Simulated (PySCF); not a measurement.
One of the candidates below gave these computed data.

All candidates are C6H10O2.

| technique | computed result |
| --- | --- |
| Triplet | lowest triplet excitation (Tamm–Dancoff): 3.81 eV [TDA CAM-B3LYP/def2-SVPD] |
| Rotational structure | rotational constants A, B, C: 3.597, 1.709, 1.411 GHz [GFN2-xTB] |
| Dipole | 3.85 D [CAM-B3LYP/def2-SVPD] |
| Polarisability | 74.3 au [CAM-B3LYP/def2-SVPD] |
| UV, first state | lowest singlet excitation: 4.37 eV (284 nm, f = 0.000) [TDDFT CAM-B3LYP/def2-SVPD] |

Electronic properties: PySCF, gas phase, density fitting. Levels stand in brackets. Isolated species at its GFN2-xTB geometry (one conformer only).

Task: Which candidate is it?
A. `O=C1CCC(O)CC1`
B. `CC(=O)C(C)C(C)=O`
C. `CO[C@@H]1CCC=CO1`

Result: A. It is `O=C1CCC(O)CC1`. Numbering: `[O:1]=[C:2]1[CH2:3][CH2:4][CH:5]([OH:6])[CH2:7][CH2:8]1`. Its formula, C6H10O2, gives 2 degrees of unsaturation: 1 ring and 1 π bond in the structure found. By its constants the optimised geometry is an asymmetric top.

The others, at the same levels:
- `CO[C@@H]1CCC=CO1` fails: its computed lowest singlet excitation is 6.19 eV (200 nm, f = 0.029) (against 4.37 eV), lowest triplet excitation (Tamm–Dancoff) is 4.32 eV (against 3.81 eV) and static isotropic polarisability is 77.4 au (against 74.3 au).
- `CC(=O)C(C)C(C)=O` fails: its computed static isotropic polarisability is 75.8 au (against 74.3 au), rotational constant A is 2.523 GHz (against 3.597 GHz) and dipole moment is 1.89 D (against 3.85 D).

Each candidate is one conformer, not necessarily the lowest. The conformers computed, where there is a choice (atom-mapped SMILES and torsion angles):
- `[CH3:1][C:2](=[O:3])[CH:4]([CH3:5])[C:6]([CH3:7])=[O:8]`: C1–C2–C4–C5 -35°, C2–C4–C6–C7 90°

The conformers of `O=C1CCC(O)CC1` and `CO[C@@H]1CCC=CO1` aren't listed.

Run times: 3 timed runs behind this (TDDFT CAM-B3LYP/def2-SVPD; inputs of 18 atoms) took 71 s to 1.7 min of wall time each, on one thread of Intel Xeon Platinum 8259CL (where recorded). Some hosts were shared, so the times are rough.
